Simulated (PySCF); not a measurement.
## Gas-phase XPS of `C#[C][GeH2][GeH2][SiH3]`, computed

Species: C₂H₈Ge₂Si.
Numbering: `[CH:1]#[C:2][GeH2:3][GeH2:4][SiH3:5]`

Geometry (PBE0-D3(BJ)/def2-SVP, Å), atoms numbered from 1 in this order:
```
atom  x, y, z in Å
C1     2.7330    1.2089   -0.2794
C2     2.0980    0.1831   -0.4371
Ge3    1.0269   -1.3778   -0.6406
Ge4   -1.0309   -0.9657    0.5739
Si5   -1.8494    1.1712   -0.0833
H6     3.3018    2.1119   -0.1454
H7     0.7537   -1.5735   -2.1429
H8     1.8169   -2.5836   -0.1031
H9    -2.0531   -2.0745    0.2516
H10   -0.7370   -0.9945    2.0865
H11   -3.0882    1.5272    0.6742
H12   -0.8006    2.2020    0.1751
H13   -2.1651    1.1477   -1.5443
```

Method used: delta-SCF UKS SCAN, pcX-2 on the ionised atom, pcseg-1 elsewhere, spin-free X2C (PySCF 2.14.0). Vertical ΔSCF values, vacuum level as zero.

**Question.** List the computed XPS lines with their assignment.

**Answer.** 
```tsv
atom(s)	environment	level	binding energy (eV)	2p1/2 (eV)	above the level's lowest (eV)	count
Si5	SiH3 silicon	Si 2p3/2	106.54	107.16	0.00	1
C2	alkyne carbon	C 1s	290.14	–	0.00	1
C1	terminal alkyne carbon	C 1s	290.14	–	0.00	1
Si5	SiH3 silicon	Si 1s	1846.25	–	0.00	1
```

The 2 C 1s values lie within 0.01 eV of each other; Gaussian lines of 0.5 eV full width would blend them into one maximum.

**Question.** Which photon wavelength matches the Si 2p3/2 of Si5 threshold?

**Answer.** λ = hc/E = 12398.42 eV Å / 106.54 eV = 116.373 Å.

**Question.** Express the binding energy of Si 2p3/2 of Si5 in atomic units and per mole.

**Answer.** 106.54 eV = 3.9153 Eh = 10280 kJ/mol.

Spin contamination (⟨S²⟩ against 0.75 for a pure doublet) is marked for C 1s of C2 (0.87), which makes this value less certain. Spin–orbit and ligand-field terms were added within each 2p shell after the spin-free SCF. 2p1/2 minus 2p3/2 (ligand field included): Si 0.62 eV. No level of germanium is listed. One conformer (not necessarily the lowest) at the PBE0-D3(BJ)/def2-SVP geometry, without solvent, vibrations or thermal averaging.

The PySCF run behind this (13 atoms in its input) took 32 s of wall time on one thread of Arm Neoverse V1, with a peak memory of 0.61 GiB. The host was shared with other jobs, which can slow a run.
